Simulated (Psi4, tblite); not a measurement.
How GFN2-xTB and SAPT0 compare on the interaction energy at the lowest point of the other level's approach curve of weakly bound pairs.

Values in kJ/mol, from Psi4 and tblite. Where two bases are given, the first is that of GFN2-xTB. SAPT0 is a level with its own limits. The orientations were chosen at GFN2-xTB, which favours that level's own wells.

| system | basis | GFN2-xTB | SAPT0 | GFN2-xTB − SAPT0 |
|---|---|---|---|---|
| CCC.F[Si](F)(F)F singlet | — / jun-cc-pVDZ | -8.5 | -2.7 | -5.8 |
| C=O.[SiH3][SiH3] singlet | — / jun-cc-pVDZ | -8.6 | -6.5 | -2.1 |
| CCl.[SiH3][SiH3] singlet | — / jun-cc-pVDZ | -7.8 | -5.0 | -2.8 |
| C1CC1.CCl singlet | — / jun-cc-pVDZ | -6.9 | -6.2 | -0.7 |
| BrBr.[GeH4] singlet | — / jun-cc-pVDZ | -7.2 | -2.5 | -4.7 |
| B1NBNBN1.[H][H] singlet | — / jun-cc-pVDZ | -3.9 | -1.6 | -2.3 |
| F[Si](F)(F)F.Fc1c(F)c(F)c(F)c(F)c1F singlet | — / jun-cc-pVDZ | -11.6 | -2.5 | -9.0 |
| O=S=O.[SiH3][SiH3] singlet | — / jun-cc-pVDZ | -10.1 | -4.0 | -6.2 |
| S=C=S.[SiH4] singlet | — / jun-cc-pVDZ | -6.9 | -3.2 | -3.7 |
| ClCl.[GeH4] singlet | — / jun-cc-pVDZ | -3.4 | -0.4 | -3.0 |
| CCl.[CH3][Al]([CH3])[CH3] singlet | — / jun-cc-pVDZ | -35.9 | -20.0 | -15.9 |
| C=C.S=C=S singlet | — / jun-cc-pVDZ | -6.2 | -3.3 | -3.0 |
| Br.ClB(Cl)Cl singlet | — / jun-cc-pVDZ | -8.3 | -3.2 | -5.1 |
| N.[SiH3]Cl singlet | — / jun-cc-pVDZ | -8.9 | -10.3 | 1.4 |
| C.CO singlet | — / jun-cc-pVDZ | -4.6 | -2.6 | -1.9 |

Problem. What do these rows say about the size and sign of the difference from SAPT0?

Solution. The mean difference from SAPT0 is -4.3 kJ/mol (median -3.0) and the mean absolute one 4.5 kJ/mol (median 3.0); GFN2-xTB lies above in 1 and below in 14 of 15 cases. It is closest for C1CC1.CCl singlet (-0.7), N.[SiH3]Cl singlet (1.4), C.CO singlet (-1.9) and furthest off for CCl.[CH3][Al]([CH3])[CH3] singlet (-15.9), F[Si](F)(F)F.Fc1c(F)c(F)c(F)c(F)c1F singlet (-9.0), O=S=O.[SiH3][SiH3] singlet (-6.2).
